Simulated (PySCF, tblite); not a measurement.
Isomers of C4H10NOSi2 (doublet state), one GFN2-xTB conformer each. Single-point energies are computed at B3LYP/pcH-1 (PySCF, gas phase, no added dispersion term), electronic only. GFN2-xTB treats the open shell by occupation alone, and not every SCF solution was tested for stability.

Question: Rank them by B3LYP/pcH-1 energy, lowest first (kcal/mol).
A. `[O:1]=[CH:2]/[C:3]=[CH:4]\[SiH2:5][NH:6][CH2:7][SiH3:8]` (doublet state) with O1–C2–C3–C4 78°, C3–C4–Si5–N6 -5°, C4–Si5–N6–C7 -178°, Si5–N6–C7–Si8 97°
B. `[O:1]=[CH:2]/[CH:3]=[C:4]\[SiH2:5][NH:6][CH2:7][SiH3:8]` (doublet state) with O1–C2–C3–C4 -179°, C3–C4–Si5–N6 24°, C4–Si5–N6–C7 80°, Si5–N6–C7–Si8 -91°
C. `[CH:1]#[C:2][Si@@H:3]([N:4][CH3:5])[SiH2:6][O:7][CH3:8]` (doublet state) with C2–Si3–N4–C5 -164°, C2–Si3–Si6–O7 -59°, Si3–Si6–O7–C8 -46°
D. `[CH:1]#[C:2][Si@@H:3]([NH:4][CH3:5])[SiH2:6][O:7][CH2:8]` (doublet state) with C2–Si3–N4–C5 174°, C2–Si3–Si6–O7 61°, Si3–Si6–O7–C8 -57°, Si6–O7–C8–H 170° and 1°
E. `[H]/[C:1]=[C:2](\[O:3][CH:4]=[CH2:5])[N:6]([SiH3:7])[SiH3:8]` (doublet state) with C1–C2–O3–C4 -4°, C2–O3–C4–C5 172°, C1–C2–N6–Si7 -175°

Answer: D (0.0), B (5.6), A (5.6), C (6.1), E (32.5).

As drawn, the lowest has an N–H bond, an Si–O bond and an Si–Si bond, which the highest lacks. Neighbours under 5.0 kcal/mol apart (O=C/C=[C]\[SiH2]NC[SiH3] and O=C/[C]=C\[SiH2]NC[SiH3]; O=C/[C]=C\[SiH2]NC[SiH3] and C#C[Si@@H]([N]C)[SiH2]OC) can change places with a better method, another conformer or zero-point energy. GFN2-xTB itself gives, in the same order: 14.9, 27.2, 17.4, 2.1, 0.0. GFN2-xTB puts [H]/[C]=C(\OC=C)N([SiH3])[SiH3] lowest instead; measured from each level's own lowest isomer, the values differ by up to 32.5 kcal/mol ([H]/[C]=C(\OC=C)N([SiH3])[SiH3]: 0.0 against 32.5).

Question: What happens when harmonic zero-point energies from GFN2-xTB frequencies are added?

Answer: 
```json
{"SMILES": "C#C[Si@@H](NC)[SiH2]O[CH2]", "ZPE (kcal/mol)": "77.5", "electronic (kcal/mol)": "0.0", "with ZPE (kcal/mol)": "0.0"}
{"SMILES": "O=C/C=[C]\\[SiH2]NC[SiH3]", "ZPE (kcal/mol)": "76.1", "electronic (kcal/mol)": "5.6", "with ZPE (kcal/mol)": "4.2"}
{"SMILES": "O=C/[C]=C\\[SiH2]NC[SiH3]", "ZPE (kcal/mol)": "75.6", "electronic (kcal/mol)": "5.6", "with ZPE (kcal/mol)": "3.7"}
{"SMILES": "C#C[Si@@H]([N]C)[SiH2]OC", "ZPE (kcal/mol)": "78.7", "electronic (kcal/mol)": "6.1", "with ZPE (kcal/mol)": "7.3"}
{"SMILES": "[H]/[C]=C(\\OC=C)N([SiH3])[SiH3]", "ZPE (kcal/mol)": "74.4", "electronic (kcal/mol)": "32.5", "with ZPE (kcal/mol)": "29.4"}
```

The zero-point energies span 4.3 kcal/mol. The lowest isomer stays, but the order above it changes.

Question: As an exercise, what shares would exp(−E/RT) give at 2000 K from these electronic energies alone (no entropy, no degeneracies)?

Answer: RT = 3.974 kcal/mol: C#C[Si@@H](NC)[SiH2]O[CH2] 58.7 %, O=C/C=[C]\[SiH2]NC[SiH3] 14.4 %, O=C/[C]=C\[SiH2]NC[SiH3] 14.3 %, C#C[Si@@H]([N]C)[SiH2]OC 12.6 %, [H]/[C]=C(\OC=C)N([SiH3])[SiH3] under 0.1 %.

Wall times with 18 atoms in the input: PySCF (5 runs), 2.2 to 3.5 min each. They ran on one thread of various Arm Neoverse and Intel Xeon processors. Each time covers all that its run computed. The hosts were shared with other jobs.
